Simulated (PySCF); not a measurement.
Structure elucidation problem

An unknown has the formula C4H11NOSi2. Its calculated NMR data are:

¹H NMR (300 MHz, computed): δ 7.97 (m, 1H), 6.97 (m, 1H), 5.22 (br s, 1H), 4.37 (d, 2H), 4.18 (d, 3H), 3.17 (s, 3H).

¹³C{¹H} NMR (computed): δ 181.1 (C), 159.5 (CH), 147.8 (CH), 23.9 (CH3).

[PySCF: GIAO PBE0/pcSseg-1 shieldings; geometry: GFN2-xTB; relativity neglected; equivalent nuclei averaged; isolated molecule; a single conformation]

References, each an isolated molecule treated in the same way: TMS for ¹H, ¹³C.

**Question.** Choose the structure that fits.
A. CNC(=O)[SiH2]/C=C/[SiH3]
B. O=C[C@@]1([SiH3])C[C@H]1N[SiH3]
C. C=C[Si](N)(C=C)[SiH2]O
D. O=C(C/C=C\[SiH3])N[SiH3]

**Answer.** A. 

- Rings plus π bonds: 2 (no ring in the answer).
- 4 carbon signals for 4 carbons: no two carbons are equivalent.
- Carbon types of the structure: 1 × C, 2 × CH, 1 × CH3, leaving 6 H on heteroatoms.
- δC 181.1: carbonyl carbon.
- δC 159.5, 147.8: alkene CH; the olefinic region.
- δH 7.97, 6.97: hydrogen on an alkene CH; attached to an sp2 carbon and in the plane of the double bond.
- δH 5.22: hydrogen on an amide-type nitrogen; exchangeable; this is the value without hydrogen bonding to other molecules.
- δH 3.17: hydrogen on a methyl carbon bonded to N; its carbon carries N, hence the downfield position.

The others: O=C(C/C=C\[SiH3])N[SiH3] has carbons computed at 177.5, 160.4, 125.6, 47.6, with a different DEPT pattern; C=C[Si](N)(C=C)[SiH2]O would give 2 carbon signals, not 4; O=C[C@@]1([SiH3])C[C@H]1N[SiH3] would give 6 signals for carbon-bound and other non-exchanging H, not 5.

OH and NH positions are those of a molecule without intermolecular hydrogen bonds; in solution they move with solvent, concentration and temperature, and exchange usually removes their couplings. Shifts are as computed. Against solution values, carbons near 30 ppm lie about +3 ppm off and those near 130 ppm about +5 ppm. Of 1309 compounds with measured shifts, 239 miss one by over three times the rms of a fit or turn the order of signals round; such compounds aren't used in these exercises. Hydrogen bonding in solution deshields acid and N–H amide carbonyl carbons by as much as 10 ppm beyond these values. No couplings were computed; multiplicities are counted from neighbouring protons, with m where these are inequivalent, close in shift, in a saturated or five-membered ring or joined by F or P, and br s for small geminal =CH2 splittings.

Timing: 4 timed runs behind this (PBE0/pcSseg-1 NMR shielding; inputs of 19 atoms) needed 33 to 89 s of wall time each, on one thread of various Arm Neoverse processors. The hosts were shared, so the times are rough.
